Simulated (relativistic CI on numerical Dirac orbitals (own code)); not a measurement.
**What each ingredient does to the levels of Sg3+**

Base calculation: Dirac-Coulomb-Breit CI, orbitals from a KLI potential per configuration, QED by a radiative potential, valence Slater integrals scaled by 0.85, P86 correlation energy added to each configuration.

Configuration list (outside the closed core [Rn] 5f14): 6d³, 6d7s², 6d²7p, 6d7s7p, 6d²6f, 6d²8s, 6d²7d, 6d7s8s, 6d6f², 6d²8p, 6d7p², 6d6f7s, 6d²8d, 6d²7f, 6d5g², 6d²5g. Levels of other configurations are missing.

Variants: (1) self-excluded LDA correlation estimate; (2) valence Slater integrals scaled by 0.75; (3) QED terms removed; (4) only the first configuration. Shifts of the energy above 6d³ ⁴F3/2, in cm⁻¹, for the lowest level and the first level of each name with at least 55 % of one term (blank where a level changes its place among those of its configuration and J or its character, or is not in the variant):

| Level | Base | Δ(1) | Δ(2) | Δ(3) | Δ(4) |
| --- | --- | --- | --- | --- | --- |
| 6d³ ⁴F3/2 | 0.0 | 0.0 | 0.0 | 0.0 | 0.0 |
| 6d³ ⁴F5/2 | 6927.1 | -3.3 | +245.4 | -16.5 | -368.9 |
| 6d³ ⁴F7/2 | 11559.7 | -3.5 | -5.2 | -22.2 | -424.5 |
| 6d³ ⁴P1/2 | 14957.3 | -1.8 | -734.1 | -13.2 | -165.4 |
| 6d³ ²G7/2 | 21196.5 | -3.2 | -523.8 | -33.4 | -391.7 |
| 6d³ ⁴P5/2 | 21877.5 | +7.0 | -864.1 | -58.1 | +529.1 |
| 6d³ ²P1/2 | 26806.6 | +0.2 | -885.1 | -39.3 | -25.7 |
| 6d³ ²H11/2 | 28898.3 | -4.8 | -1163.5 | -39.5 | -581.7 |
| 6d³ ²D5/2 | 30362.9 | +24.5 | -901.2 | -153.9 | +607.0 |
| 6d³ ²G9/2 | 34760.6 | -2.8 |  | -63.6 | -398.2 |
| 6d³ ²F7/2 | 35210.0 | -1.5 | -1976.9 | -36.4 | -176.6 |
| 6d³ ²D3/2 | 51660.7 | +39.6 | -3400.9 |  |  |
| 6d²7p ⁴G°7/2 | 72330.6 | +550.5 | +411.4 | -153.5 |  |
| 6d7s7p ⁴P°1/2 | 106346.0 | +582.9 | -664.0 |  |  |

For a near-neutral ion this model can misplace configurations by up to about 10,000 cm⁻¹ (more where the count of f electrons changes) and terms by 10 to 25 % of their spread. Rates follow the energies as ν³ (E1, M1) or ν⁵ (E2), so they and the lifetimes can be off by large factors. The fine structure of a lone outer electron comes out too small, for d and f at times inverted, and misplaced configurations move strength between like terms.

Ionisation energy from the two ground configurations alone: base 35.09 eV; self-excluded LDA correlation estimate 35.34 eV; valence Slater integrals scaled by 0.75 35.04 eV; QED terms removed 35.08 eV. The NIST ASD value (semi-empirical) is 35.5 eV.

LS names give the leading component of a level, which can be under half, so a name can repeat, a term be missing and a line seem to break the LS rules.

Cost: 5 timed runs behind this needed 0.17 to 2.8 s of wall time each (median 2.7 s), on one thread (processor not recorded).
